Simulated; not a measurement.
Calculated with an electronic-structure code (gas phase, PBE0-D4/def2-TZVP geometries, no zero-point term in ΔE). CCSD(T)/CBS adds triple-zeta CCSD(T) − MP2 to the extrapolated MP2 energy (def2 sets, frozen cores). This one scheme is used for every species. DFT in def2-TZVPP. For Ge outer-core shells are correlated without core-valence functions, which leaves a few kJ/mol of doubt a bond. Scalar relativity is left out up to krypton. Each species was taken in one conformer, which may not be the lowest.

Reaction (redistribution): `[OH][GeH2][SiH2]S` + `C[Si]N` → `C[SiH2][GeH2][OH]` + `N[Si]S`

```
             level  ΔE (kJ/mol)
           ωB97M-V        -47.0
            B2PLYP        -49.0
            r2SCAN        -51.2
     HF/def2-TZVPP        -49.0
SCS-MP2/def2-TZVPP        -47.0
    MP2/def2-QZVPP        -46.5
SCS-MP2/def2-QZVPP        -46.6
     MP2/CBS(def2)        -46.3
```

Q: What does CCSD(T)/CBS give? (Estimate.)

A: Computed: -45.4 kJ/mol. The listed levels differ from it by -1.6, -3.6, -5.8, -3.6, -1.6, -1.1, -1.2, -0.9 kJ/mol.

Largest T1 diagnostic among the species: 0.014.

CCSD(T)/CBS has its own doubt, a few kJ/mol and more with outer-core shells, so smaller differences from it don't rank the levels.

Wall times of runs on species here (6 to 12 atoms): PBE0-D4/def2-TZVPP single point (4 runs), 0.9 to 11 s each on 2 to 4 threads; CCSD(T)/def2-QZVPP single point, 84 s on 4 threads. They ran on various AMD EPYC, Arm Neoverse and Intel Xeon processors (where recorded). Some hosts were shared with other jobs. The program was a development build.
